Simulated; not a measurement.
A made-up structure of C2H4BF, singlet:

| atom | x (Å) | y (Å) | z (Å) |
| --- | --- | --- | --- |
| B1 | 0.3320 | 0.1033 | 0.4467 |
| C2 | -0.5417 | 1.1617 | -0.2097 |
| C3 | 0.3031 | -1.1264 | -0.0688 |
| F4 | 1.0162 | -2.1339 | 0.4111 |
| H5 | -1.1366 | 0.8907 | -1.0441 |
| H6 | -0.5693 | 2.1597 | 0.1466 |
| H7 | 1.0136 | 0.2890 | 1.3541 |
| H8 | -0.2984 | -1.4256 | -0.9222 |

It is relaxed with PBE-D4/def2-SVP and then PBE0-D4/def2-TZVP. Atoms count as bonded within 1.22 times the sum of their covalent radii (H–H: 0.88 Å). The end point is not checked to be a true minimum.

**Question.** Does its bonding change? (Judge from chemistry; the calculation decides.)

**Answer.** The calculation gives: No: no bond forms or breaks.

Where it ends: The first stage lowers the energy by 0.83 eV in 7 steps. It ends as C₂H₄BF ([CH2][BH][CH][F]):
```tsv
atom	x (Å)	y (Å)	z (Å)
B1	0.3899	0.1901	0.5520
C2	-0.4982	1.1048	-0.1785
C3	0.2884	-1.1455	-0.0943
F4	0.9343	-2.2239	0.2753
H5	-1.0890	0.7737	-1.0312
H6	-0.6443	2.1579	0.0534
H7	1.0820	0.4309	1.4935
H8	-0.3443	-1.3695	-0.9565
```

Labels in which every atom is bracketed show which atoms are joined, not bond orders.

For scale, one of the runs: PBE0-D4/def2-TZVP relaxation, 148 basis functions, launched by `dft run in.yaml --threads 2 --pin off --events-out ev --progress --plain --max-ram 4352MiB`. Hardware: 2 CPU threads of an Arm Neoverse V1, shared host. Wall time about 18 s.
